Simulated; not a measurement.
Geometry (Å), basis def2-TZVPD:
```xyz
4

B      0.04081    -0.05581     0.09113
H     -1.00451     0.19863    -0.59340
H      0.45813    -0.62651     1.02303
H      0.34234     0.70691    -0.88527
```

Output of a run of the program:

```
WARN dft: RAYON_NUM_THREADS=1 ignored (pool sized by the plan → 1); use --threads N
Functional definition: B2PLYP
integrals: 0.02 GiB planned
459 factors; integrals over basis functions are off by at most 9.2e-4 eV
mean field: 0.14 GiB planned
mean field evaluation 1: about -710.0781 eV, gradient 8.5e0 eV
mean field evaluation 2: about -710.0779 eV, gradient 8.5e0 eV
mean field evaluation 4: about -710.5530 eV, gradient 4.3e-1 eV
mean field evaluation 8: about -710.5552 eV, gradient 4.8e-3 eV
mean field evaluation 16: about -710.5552 eV, gradient 4.0e-6 eV
mean field -710.55515765 eV, -26.1124204121 hartree, gradient 4.0e-6 eV, S^2 0.755793; 0 other end points of the search recorded, 0 dependent functions left out
1 core orbitals not correlated
reference -710.55526418 eV, -26.1124243271 hartree; 3, 2 occupied and 60, 61 virtual orbitals, 459 factors
second order -2.64911806 eV of doubles, -0.00000000 eV of singles
Total energy: -711.27052606 eV, -26.1387097163 hartree
```

Q: Write an input that produces this run.

A: This is not unique; one that fits is 
Input:
```yaml
crystal:
  periodic: [false, false, false]
  atoms:
    - {symbol: B, position_ang: [0.04080847, -0.05580682, 0.09112762]}
    - {symbol: H, position_ang: [-1.00450769, 0.19862766, -0.59340311]}
    - {symbol: H, position_ang: [0.45813034, -0.62650713, 1.02303099]}
    - {symbol: H, position_ang: [0.34233501, 0.70691356, -0.88526598]}
basis:
  gaussian:
    orbitals: def2-TZVPD
hamiltonian:
  xc: {name: B2PLYP}
total_charge: 1
magnetization: {spin_polarized: true, initial_magnetization: 1}
correlation: {electrons: outside_noble_gas}
```
